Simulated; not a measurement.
The numbers below are computed, except where a source is named.
Numerical settings for neutral uranium, [Rn] 5f3 6d1 7s2. Code: a radial shooting solver on a logarithmic mesh with Libxc functionals. Model: Dirac Kohn-Sham, BLYP, spin-unpolarised, spherical densities, finite nucleus; open shells are shared between the two j in proportion to 2j + 1; Fermi nuclear charge, rms radius 5.8571 fm. The defaults (mesh step 0.008 in ln r, mesh end at 40 bohr or more with all orbitals vanishing there, Anderson mixing 0.5 over 9 steps, residual threshold near 1e-9 with the energy settled to 1e-9 hartree or 1e-11 of itself, here a cap of 99 iterations) give E = -28066.149 hartree and 6d5/2 at -1.992 eV in 15 iterations. Run on one thread of a shared host, so times are rough (Arm Neoverse N1): 0.28 s of CPU time, 0.28 s wall, 15 iterations on 2440 mesh points. Changes against that run (0 stands for a change within the tolerance of the run):

| setting | iterations | converged | E (mhartree) | e(6d5/2) (meV) | CPU (s) |
|---|---|---|---|---|---|
| mesh step in ln r 0.12 | 4 | no | diverged | - | 0.02 |
| mesh step in ln r 0.003 | 17 | yes | 0 | 0 | 0.77 |
| mesh step in ln r 0.005 | 15 | yes | 0 | 0 | 0.44 |
| residual threshold 1e-13 | 31 | yes | 0 | 0 | 0.41 |
| residual threshold 0.1 | 8 | yes | 0 | -3.07 | 0.2 |
| mixing 0.05 | 27 | yes | 0 | 0 | 0.51 |
| linear mixing, mixing 0.05 | 99 | no | +0.0163 | -14.4 | 1.4 |
| linear mixing, mixing 0.5 | 30 | yes | 0 | 0 | 0.45 |
| mixing history 3 | 17 | yes | 0 | 0 | 0.31 |
| iteration cap 2 | 2 | no | +951 | -2.13e+03 | 0.06 |

No run marked as converged misses the energy by more than 1 mhartree. A mesh that ends early acts as a hard wall.
